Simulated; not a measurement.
The nobelium ion No2+ inside a hard spherical wall (all orbitals vanish at R), configuration held at [Rn] 5f14 and not refilled when levels cross. Calculated with a radial shooting solver on a logarithmic mesh with Libxc functionals: scalar-relativistic Kohn-Sham, PBE, spin-polarised, spherical densities, finite nucleus; Fermi nuclear charge, rms radius 5.9 fm (estimated from 0.836 A^(1/3) + 0.57 fm). Eigenvalues in eV for spin up, with the zero of energy where the potential of the charges vanishes at infinity; a dash marks a level that is unbound or too diffuse for the functional's potential to be trusted. A positive occupied level is held by the wall or, in an anion where self-interaction has pushed it up, behind a barrier. The pressure on the wall is -dE/dV.

R (bohr)  E (hartree)  kinetic (hartree)    e(5d)    e(6s)    e(6p)    e(5f)  e(7s, empty)  e(6d, empty)  pressure (GPa)
free      -36540.9273          45155.345  -161.68  -78.870  -40.764  -20.946       -16.110       -12.900               0
20        -36540.9273          45155.345  -161.68  -78.870  -40.764  -20.946       -16.110       -12.900        < 0.0001
15        -36540.9273          45155.345  -161.68  -78.870  -40.764  -20.946       -16.110       -12.900        < 0.0001
10        -36540.9273          45155.345  -161.68  -78.870  -40.764  -20.946       -16.109       -12.899        < 0.0001
8         -36540.9273          45155.345  -161.68  -78.870  -40.764  -20.946       -16.094       -12.888        0.000330
5         -36540.9234          45155.384  -161.52  -78.735  -40.646  -20.796       -14.573       -12.095           0.884
2.5       -36538.6100          45169.191  -144.42  -64.928  -24.471   -4.779        47.643        18.160            2390
2         -36531.2467          45204.640  -118.71  -40.623    7.990   20.703        143.26        66.672           16900
1.5       -36492.8897          45364.053  -49.109   53.314   133.28   97.449        443.71        231.48          174000

Timing: 9 timed runs behind this needed 0.23 to 0.3 s of wall time each (median 0.27 s), on one thread (processor not recorded).
